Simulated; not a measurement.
The numbers below are computed, except where a source is named.
Pu XLVI, configuration [Kr] 4d10 4f3.

Code: a radial shooting solver on a logarithmic mesh with Libxc functionals. Model: Dirac Kohn-Sham, BLYP, spin-unpolarised, spherical densities, finite nucleus; open shells fill j = l - 1/2 first; Fermi nuclear charge, rms radius 5.8948 fm.

Energy parts (eV):
part                       energy
total                  -772606.55
kinetic                 963486.62
electron-nucleus      -1905362.27
Hartree                 180629.66
exchange-correlation    -11360.56

Orbitals (lengths in bohr, moments of r in powers of bohr; r(max) is where P^2 peaks):
orbital  occ.  eigenvalue (eV)    r(max)      <r>       <r^4>  small-component weight
1s1/2       2        -123870.6  0.007817  0.01323   1.750e-07                1.34e-01
2s1/2       2        -24936.97   0.04699  0.05469  0.00002346                3.17e-02
2p1/2       2        -24161.76   0.03330  0.04412  0.00001329                3.19e-02
2p3/2       4        -19899.16   0.04250  0.05462  0.00002602                2.67e-02
3s1/2       2        -7792.353    0.1325   0.1418   0.0008129                1.10e-02
3p1/2       2        -7437.423    0.1224   0.1330   0.0006838                1.10e-02
3p3/2       4        -6437.490    0.1404   0.1513    0.001100                9.51e-03
3d3/2       4        -5875.112    0.1078   0.1303   0.0006880                9.36e-03
3d5/2       6        -5674.216    0.1125   0.1357   0.0007865                8.99e-03
4s1/2       2        -3290.634    0.2872   0.2945     0.01347                4.50e-03
4p1/2       2        -3129.674    0.2819   0.2904     0.01319                4.42e-03
4p3/2       4        -2826.780    0.3126   0.3203     0.01918                3.91e-03
4d3/2       4        -2573.646    0.2968   0.3095     0.01785                3.73e-03
4d5/2       6        -2514.216    0.3051   0.3177     0.01964                3.61e-03
4f5/2       3        -2203.343    0.2487   0.2904     0.01460                3.31e-03
4f7/2       0        -2185.483    0.2520   0.2940     0.01522                3.26e-03

The highest occupied level is 4f5/2 at -2203.3 eV. The density falls to 0.001 e/bohr^3 at r = 0.92 bohr.

Time and hardware: the calculation behind this took 0.12 s of wall time on one thread (processor not recorded).
